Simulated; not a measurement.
Reactions of CH₇B₂FSi (`BB(C)[SiH2]F`).

Program: an electronic-structure code. Geometries: PBE0-D4/def2-TZVP. ΔE: electronic, gas phase. CCSD(T)/CBS adds triple-zeta CCSD(T) − MP2 to the extrapolated MP2 energy (def2 sets, frozen cores). This one scheme is used for every species. def2 core potentials past Kr. For Ge, In outer-core shells are correlated without core-valence functions, which leaves a few kJ/mol of doubt a bond. Scalar relativity is left out up to krypton. One conformer a species, not always the lowest.

Task: Order these by ΔE at CCSD(T)/CBS, lowest first. (An estimate is asked.)
A. `BB(C)[SiH2]F` + `[OH][In]([OH])[O][SiH3]` → `C[O][In]([OH])[O][SiH3]` + `BB[SiH2]F`
B. `BB(C)[SiH2]F` + `[AlH2][CH2]Cl` → `BB(C)CCl` + `F[SiH2][AlH2]`
C. `BB(C)[SiH2]F` → `B[SiH](B)CF`
D. `BB(C)[SiH2]F` + `C=NC[SiH3]` → `C=N[SiH2]F` + `BB(C)C[SiH3]`
E. `BB(C)[SiH2]F` + `B[SiH2]OC[SiH3]` → `BB(C)C[SiH3]` + `B[SiH2]O[SiH2]F`
F. `BB(C)[SiH2]F` + `[F][GeH]1[CH2][O]1` → `[BH2][GeH]1[CH2][O]1` + `CB(F)[SiH2]F`
G. `BB(C)[SiH2]F` + H₂ → `BBC` + `F[SiH3]`
H. `BB(C)[SiH2]F` + `O[SiH](F)F` → `BB(C)O` + `F[SiH2][SiH](F)F`

Result: E (-271.8 kJ/mol), D (-142.8 kJ/mol), F (-103.3 kJ/mol), G (-27.3 kJ/mol), B (-15.9 kJ/mol), H (+18.3 kJ/mol), A (+103.5 kJ/mol), C (+275.8 kJ/mol).

Largest T1 diagnostic: 0.018, for `[BH2][GeH]1[CH2][O]1`.

Wall times of runs on species here: PBE0-D4/def2-TZVP vibrational analysis (15 runs), 0.15 s to 3.3 min each. They ran on 2 to 4 threads of various AMD EPYC, Arm Neoverse and Intel Xeon processors (where recorded). Some shared hosts; development build.
